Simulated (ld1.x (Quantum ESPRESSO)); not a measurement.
Which change was made? (Np, TM)

* Element: neptunium (Np)
* Generator: ld1.x (Quantum ESPRESSO) 7.5
* Type: norm-conserving Troullier–Martins (Kleinman–Bylander form)
* Functional: revPBE
* Relativity: fully relativistic
* Frozen core: [Xe] 4f14 5d10
* Valence charge: 15
* Reference configuration: 5f4 6s2 6p6 6d1 7s1.5 7p0.5
* Partial waves: 6p (bound): rc 3.00 bohr; 6d (bound): rc 3.40 bohr; 5f (bound): rc 1.35 bohr; 6s (bound): rc 1.70 bohr
* Local potential: the s channel
* Core correction: none

Open shells are filled in proportion to 2j + 1 (rel_dist='average').

Occupied shells without a wave of their own: 7p, 7s. They enter only through the test configuration that unscreens the potential.

Cutoffs, loose and tight: the cutoffs (Ry, on a coarse ladder) from which the occupation-weighted sum of valence levels, in a spherical-Bessel basis at the reference potential, stays within 10 and 1 mRy of its value at 400 Ry. They do not see the model core or the augmentation charge, which bear on the density cutoff. Test errors are all-electron minus pseudo excitation energies from the reference, over the configurations 5f4 6s2 6p6 6d1 7s2 7p0; 5f4 6s2 6p6 6d1 7s1 7p0; 5f4 6s2 6p6 6d1 7s0 7p0; 5f5 6s2 6p6 6d0 7s1 7p0; 5f4 6s2 6p6 6d2 7s1 7p0; 5f4 6s2 6p6 6d0 7s2 7p1; 5f4 6s1 6p6 6d1 7s2 7p0; variants that change the core or the reference have their own tests.

The base gives: outcome: generated; bound ghosts: not determined; largest test error (meV): -426.

Question: After one change the result is: outcome: failed: chargeps: negative rho. Which change was it?
A. type ultrasoft; waves now 6s (bound): rc 1.70 bohr; 7s (bound): rc 1.70 bohr; 6p (bound): rcut 2.60, rcutus 3.00 bohr; 7p (bound): rcut 2.60, rcutus 3.00 bohr; 6d (bound): rcut 2.95, rcutus 3.40 bohr; 6d channel at 5.1 Ry: rcut 2.95, rcutus 3.40 bohr; 5f (bound): rcut 1.15, rcutus 1.35 bohr; 5f channel at 1.25 Ry: rcut 1.15, rcutus 1.35 bohr; local potential all-electron potential smoothed inside 2.85 bohr (lloc = -1); augmentation PSQ, inside the norm-conserving radii
B. reference 5f4 6s2 6p6 6d1 7s1 7p0
C. all radii scaled by about 0.89 (s 1.52, p 2.68, d 3.02, f 1.20 bohr)

Answer: A. The others give: reference 5f4 6s2 6p6 6d1 7s1 7p0 → outcome: generated, misses its reference levels by 0.18 eV; bound ghosts: not determined; largest test error (meV): -334 | all radii scaled by about 0.89 (s 1.52, p 2.68, d 3.02, f 1.20 bohr) → outcome: generated; bound ghosts: not determined; largest test error (meV): -220.

Run times: 4 timed runs behind this (1 unconverged or failed) lasted 1.7 to 6.2 s of wall time each, on one thread (processor not recorded).
